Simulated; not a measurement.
The same group exchange along the group B, Al, In.

Calculated with an electronic-structure code (gas phase, PBE0-D4/def2-TZVP geometries, no zero-point term in ΔE). CBS: MP2 limit from def2 TZ/QZ plus the TZ coupled-cluster correction, frozen cores. DFT in def2-TZVPP. B3LYP here is the variant with VWN-RPA as its local correlation; programs differ in this. def2 core potentials past Kr. For In outer-core shells are correlated without core-valence functions, which leaves a few kJ/mol of doubt a bond. Each species was taken in one conformer, which may not be the lowest.

```
                                                   reaction  MP2/CBS(def2) (eV)  CCSD/CBS(def2) (eV)  B3LYP-D4 (eV)  CCSD(T)/CBS(def2) (eV)
                    `CB(F)F` + `CCOCF` → `CCOB(F)F` + `CCF`               -1.29                -1.29          -1.25                   -1.27
`[CH3][Al]([F])[F]` + `CCOCF` → `CC[O][Al]([F])[F]` + `CCF`               -1.31                -1.30          -1.24                   -1.26
`[CH3][In]([F])[F]` + `CCOCF` → `CC[O][In]([F])[F]` + `CCF`               -0.17                -0.15          -0.09                   -0.17
```

Largest T1 diagnostic: 0.017, for `CC[O][In]([F])[F]`.

Wall times of runs on species here (7 to 12 atoms): PBE0-D4/def2-TZVPP single point (8 runs), 1.1 to 4.5 s each; CCSD(T)/def2-TZVPP single point (8 runs), 9.5 s to 9.4 min each. They ran on 2 to 4 threads of various Arm Neoverse processors (where recorded). Some hosts were shared, and the program was a development build.
